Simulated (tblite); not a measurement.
Species: C3H6Cl3FGe.
SMILES with atom numbers: `[F:1][GeH2:2][C:3]([Cl:4])([CH2:5][Cl:6])[CH2:7][Cl:8]` (hydrogens: H9, H10 on Ge2; H11, H12 on C5; H13, H14 on C7)

Computed with GFN2-xTB (tblite), gas phase: L-BFGS steps from a force-field or distance-geometry start until the largest atomic force falls under 0.01 eV/Å.

Geometry at step 7:
```
atom  x, y, z in Å
F1     -2.5797   -1.2467   -0.1237
Ge2    -1.0847   -0.9957   -0.9542
C3      0.1568   -0.1681    0.3727
Cl4     0.3583   -1.3462    1.6841
C5      1.4771    0.0192   -0.3370
Cl6     2.7327    0.7153    0.7097
C7     -0.4011    1.0883    1.0033
Cl8    -0.6589    2.2791   -0.2759
H9     -1.4317   -0.0938   -2.0982
H10    -0.6526   -2.3892   -1.3179
H11     1.3525    0.6921   -1.1896
H12     1.8489   -0.9504   -0.6745
H13     0.2689    1.5205    1.7557
H14    -1.3873    0.8754    1.4234
```

Problem. Give the atomic forces at this geometry.

Solution. 
```json
{"atom": "F1", "Fx (eV/Å)": "-0.134", "Fy (eV/Å)": "0.028", "Fz (eV/Å)": "0.077"}
{"atom": "Ge2", "Fx (eV/Å)": "0.013", "Fy (eV/Å)": "-0.044", "Fz (eV/Å)": "-0.174"}
{"atom": "C3", "Fx (eV/Å)": "0.170", "Fy (eV/Å)": "0.217", "Fz (eV/Å)": "0.030"}
{"atom": "Cl4", "Fx (eV/Å)": "0.002", "Fy (eV/Å)": "-0.240", "Fz (eV/Å)": "0.118"}
{"atom": "C5", "Fx (eV/Å)": "0.046", "Fy (eV/Å)": "-0.005", "Fz (eV/Å)": "0.010"}
{"atom": "Cl6", "Fx (eV/Å)": "0.045", "Fy (eV/Å)": "0.062", "Fz (eV/Å)": "0.092"}
{"atom": "C7", "Fx (eV/Å)": "-0.024", "Fy (eV/Å)": "-0.014", "Fz (eV/Å)": "-0.025"}
{"atom": "Cl8", "Fx (eV/Å)": "-0.042", "Fy (eV/Å)": "0.035", "Fz (eV/Å)": "-0.109"}
{"atom": "H9", "Fx (eV/Å)": "-0.114", "Fy (eV/Å)": "-0.018", "Fz (eV/Å)": "-0.099"}
{"atom": "H10", "Fx (eV/Å)": "-0.040", "Fy (eV/Å)": "0.017", "Fz (eV/Å)": "0.035"}
{"atom": "H11", "Fx (eV/Å)": "0.031", "Fy (eV/Å)": "-0.021", "Fz (eV/Å)": "0.066"}
{"atom": "H12", "Fx (eV/Å)": "0.037", "Fy (eV/Å)": "0.046", "Fz (eV/Å)": "-0.033"}
{"atom": "H13", "Fx (eV/Å)": "-0.098", "Fy (eV/Å)": "-0.093", "Fz (eV/Å)": "-0.138"}
{"atom": "H14", "Fx (eV/Å)": "0.108", "Fy (eV/Å)": "0.031", "Fz (eV/Å)": "0.150"}
```

The largest, 0.28 eV/Å, acts on C3; the rms over all components is 0.091 eV/Å. The forces sum to zero within rounding, as they must for an isolated molecule in no field.

Problem. Give the force on C3 in Eh/bohr and in nN.

Solution. 0.277 eV/Å ÷ 51.422 = 0.00539 Eh/bohr, and 0.277 eV/Å × 1.602 = 0.44 nN.

Problem. How far is this geometry from the end of the optimisation?

Solution. 0.096 eV above it, and 0.239 Å rms away after alignment. The bonds farthest from their final lengths, with half the difference of the two atoms' forces along the bond (positive lengthens):

```json
{"bond": "Ge2–C3", "now (Å)": "1.997", "final (Å)": "2.026", "force along bond (eV/Å)": "+0.17"}
{"bond": "F1–Ge2", "now (Å)": "1.729", "final (Å)": "1.742", "force along bond (eV/Å)": "+0.12"}
{"bond": "C3–Cl4", "now (Å)": "1.774", "final (Å)": "1.786", "force along bond (eV/Å)": "+0.17"}
{"bond": "C5–Cl6", "now (Å)": "1.777", "final (Å)": "1.787", "force along bond (eV/Å)": "+0.04"}
{"bond": "Ge2–H9", "now (Å)": "1.498", "final (Å)": "1.506", "force along bond (eV/Å)": "-0.01"}
{"bond": "C7–H13", "now (Å)": "1.096", "final (Å)": "1.091", "force along bond (eV/Å)": "-0.08"}
```

The angle farthest from its final value is C3–Ge2–H9, 113.7° against 119.6°.

Of the 4 listed bonds off by 0.010 Å or more, this force points towards the final length in 4.

What follows is the cost of the whole relaxation. On Arm Neoverse N1, one thread, shared host with 64 logical CPUs at a one-minute load of 61, this took 1.3 s.
